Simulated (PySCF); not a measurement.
CH$_{4}$NO, charge +1, singlet, at a GFN2-xTB geometry. Base run: PySCF with CASSCF(4,5)/6-31G*.

Input for PySCF:
```python
from pyscf import gto, scf, mcscf
import numpy

mol = gto.M(
    atom='''
N    -1.082818    0.234667    0.150296
C     0.406267    0.246821   -0.262982
O     1.099767   -0.617944    0.081543
H    -1.316227    1.074420    0.701856
H    -1.693094    0.221205   -0.681127
H    -1.268703   -0.608006    0.720828
H     0.622010    1.132339   -0.868083
''',
    basis='6-31g*',
    charge=1,
    spin=0,
    verbose=4,
)

mf = scf.RHF(mol)
mf.kernel()
mc = mcscf.CASSCF(mf, 5, 4)
mc.fix_spin_(ss=0.0)
mc.kernel()
occ = numpy.linalg.eigvalsh(mc.fcisolver.make_rdm1(mc.ci, mc.ncas, mc.nelecas))[::-1]
ss = mc.fcisolver.spin_square(mc.ci, mc.ncas, mc.nelecas)[0]
print('natural occupations', occ.round(4), ' <S^2>', round(ss, 4))
```

Each row names what was changed in the base input (with any setting that the change needs).

```json
[
 {"change": "base", "ΔE vs base (mEh)": "0.000", "natural occupations": "1.98 1.94 0.06 0.02 0.00", "<S^2> of the state": "0.00", "core-seconds (rough)": "20"},
 {"change": "active space = 10 electrons, 9 orbitals", "ΔE vs base (mEh)": "(withheld)", "natural occupations": "(withheld)", "<S^2> of the state": "0.00", "core-seconds (rough)": "10"},
 {"change": "active space = 2 electrons, 3 orbitals", "ΔE vs base (mEh)": "36.953", "natural occupations": "1.92 0.08 0.00", "<S^2> of the state": "0.00", "core-seconds (rough)": "5"},
 {"change": "orbitals = fixed (CASCI)", "ΔE vs base (mEh)": "(withheld)", "natural occupations": "(withheld)", "<S^2> of the state": "0.00", "core-seconds (rough)": "0.8"},
 {"change": "conv_tol = 1e-5", "ΔE vs base (mEh)": "0.668", "natural occupations": "1.98 1.93 0.07 0.02 0.00", "<S^2> of the state": "0.00", "core-seconds (rough)": "6"},
 {"change": "active space = 8 electrons, 7 orbitals", "ΔE vs base (mEh)": "-41.885", "natural occupations": "2.00 1.98 1.98 1.94 0.06 0.02 0.02", "<S^2> of the state": "0.00", "core-seconds (rough)": "10"},
 {"change": "active space = 8 electrons, 9 orbitals", "ΔE vs base (mEh)": "-64.666", "natural occupations": "1.98 1.98 1.97 1.94 0.06 0.03 0.02 0.01 0.00", "<S^2> of the state": "0.00", "core-seconds (rough)": "10"},
 {"change": "solver = newton", "ΔE vs base (mEh)": "0.218", "natural occupations": "1.98 1.94 0.06 0.02 0.00", "<S^2> of the state": "0.00", "core-seconds (rough)": "4"},
 {"change": "fix_spin_ = off", "ΔE vs base (mEh)": "0.000", "natural occupations": "1.98 1.94 0.06 0.02 0.00", "<S^2> of the state": "0.00", "core-seconds (rough)": "10"},
 {"change": "correction = SC-NEVPT2", "ΔE vs base (mEh)": "(withheld)", "natural occupations": "1.98 1.94 0.06 0.02 0.00", "<S^2> of the state": "0.00", "core-seconds (rough)": "10"},
 {"change": "start = MP2 natural orbitals", "ΔE vs base (mEh)": "0.000", "natural occupations": "1.98 1.94 0.06 0.02 0.00", "<S^2> of the state": "0.00", "core-seconds (rough)": "5"}
]
```

### Question
Fill in the missing entries.

### Answer

- active space = 10 electrons, 9 orbitals, ΔE vs base (mEh): -46.674
- active space = 10 electrons, 9 orbitals, natural occupations: 1.99 1.98 1.98 1.98 1.93 0.07 0.03 0.02 0.02
- orbitals = fixed (CASCI), ΔE vs base (mEh): 52.279
- orbitals = fixed (CASCI), natural occupations: 2.00 1.95 0.05 0.00 0.00
- correction = SC-NEVPT2, ΔE vs base (mEh): -379.1

Active orbitals are taken around the Fermi level unless the row says otherwise; CASSCF can end in different local minima, and two programs can end on different orbitals. State-averaged rows give the lowest state.
